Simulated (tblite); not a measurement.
Parent: `[CH3:1][CH2:2][SiH:3]1[CH2:4][S:5][CH2:6]1` with C1–C2–Si3–C4 -174°, C4H10SSi.

Structures optimised with GFN2-xTB, isolated species. One conformer each, not checked by frequencies here.

```tsv
coordinate of the parent	value
C1–C2	1.524 Å
C2–Si3	1.898 Å
Si3–C4	1.914 Å
C4–S5	1.836 Å
S5–C6	1.839 Å
Si3–C6	1.915 Å
C1–C2–Si3	112.2°
C2–Si3–C4	115.6°
C2–Si3–C6	116.0°
C4–Si3–C6	84.7°
Si3–C4–S5	92.9°
C4–S5–C6	89.1°
Si3–C6–S5	92.8°
```

**Question.** How does the shared frame change in `[CH2:1]=[CH:2][Si:3]1([CH2:4][CH3:5])[CH2:6][S:7][CH2:8]1` with C1–C2–Si3–C4 -24°, C2–Si3–C4–C5 -56°, C6H12SSi? Atoms pair as C1 = C5, C2 = C4, Si3 = Si3, C4 = C8, S5 = S7, C6 = C6 (parent first).

**Answer.** 
| parent | relative | value in the relative | change |
| --- | --- | --- | --- |
| C1–C2 | C5–C4 | 1.525 Å | +0.001 |
| C2–Si3 | C4–Si3 | 1.903 Å | +0.005 |
| Si3–C4 | Si3–C8 | 1.920 Å | +0.006 |
| C4–S5 | C8–S7 | 1.835 Å | -0.001 |
| S5–C6 | S7–C6 | 1.837 Å | -0.002 |
| Si3–C6 | Si3–C6 | 1.920 Å | +0.005 |
| C1–C2–Si3 | C5–C4–Si3 | 112.3° | +0.1 |
| C2–Si3–C4 | C4–Si3–C8 | 114.5° | -1.1 |
| C2–Si3–C6 | C4–Si3–C6 | 115.1° | -0.9 |
| C4–Si3–C6 | C8–Si3–C6 | 84.6° | -0.1 |
| Si3–C4–S5 | Si3–C8–S7 | 93.0° | +0.1 |
| C4–S5–C6 | C8–S7–C6 | 89.4° | +0.3 |
| Si3–C6–S5 | Si3–C6–S7 | 92.9° | +0.1 |

Of the parent's bonds, C2–Si3, Si3–C4 and Si3–C6 change most and about equally (+0.005 to +0.006 Å). Bonds of the relative outside the shared frame: C1=C2 1.324, C2–Si3 1.886 Å. Point group C1 → C1.

**Question.** How does the shared frame change in `[CH3:1][CH2:2][Si:3]1([O:4][CH3:5])[CH2:6][S:7][CH2:8]1` with C1–C2–Si3–O4 -169°, C2–Si3–O4–C5 -37°, C2–Si3–C6–S7 103°, Si3–C6–S7–C8 11°, C6–S7–C8–Si3 -11°, C2–Si3–C8–S7 -106°, C5H12OSSi? Atoms pair as C1 = C1, C2 = C2, Si3 = Si3, C4 = C8, S5 = S7, C6 = C6 (parent first).

**Answer.** 
```
   parent   relative  value in the relative  change
    C1–C2      C1–C2                1.527 Å  +0.003
   C2–Si3     C2–Si3                1.906 Å  +0.008
   Si3–C4     Si3–C8                1.917 Å  +0.003
    C4–S5      C8–S7                1.838 Å  +0.002
    S5–C6      S7–C6                1.834 Å  -0.005
   Si3–C6     Si3–C6                1.903 Å  -0.012
C1–C2–Si3  C1–C2–Si3                 114.3°    +2.1
C2–Si3–C4  C2–Si3–C8                 112.8°    -2.8
C2–Si3–C6  C2–Si3–C6                 116.3°    +0.3
C4–Si3–C6  C8–Si3–C6                  85.0°    +0.3
Si3–C4–S5  Si3–C8–S7                  91.6°    -1.3
 C4–S5–C6   C8–S7–C6                  89.3°    +0.2
Si3–C6–S5  Si3–C6–S7                  92.2°    -0.6
```

Of the parent's bonds, Si3–C6 changes most (-0.012 Å). Bonds of the relative outside the shared frame: Si3–O4 1.624, O4–C5 1.398 Å. Point group C1 → C1.

All values are computed, not measured.

Run times: 3 timed runs behind this (GFN2-xTB geometry optimisation; inputs of 16 to 20 atoms) took 2 to 4.2 s of wall time each, on one thread of AMD EPYC or Arm Neoverse N1. The hosts were shared, so the times are rough.
